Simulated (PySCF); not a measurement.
PySCF was given this input:
```python
from pyscf import gto, scf, dft

mol = gto.Mole()
mol.atom = '''
    Ge    0.01332486   -0.01119836    0.43892087
    F     0.62471047    1.17087434   -0.77062296
    F    -0.67208775   -1.13105795   -0.78998457
'''
mol.basis = '6-31g**'
mol.verbose = 4
mol.build()

mf = dft.RKS(mol)
mf.xc = 'camb3lyp'
mf.kernel()
mf.analyze()
```

**Question.** Estimate the HOMO-LUMO gap that CAMB3LYP/6-31G** run with PySCF returns for this input.

**Answer.** 8.73 eV

**Question.** Work out the nuclear repulsion energy of this geometry, which depends on neither the functional nor the basis set.

**Answer.** 185.7144 Eh
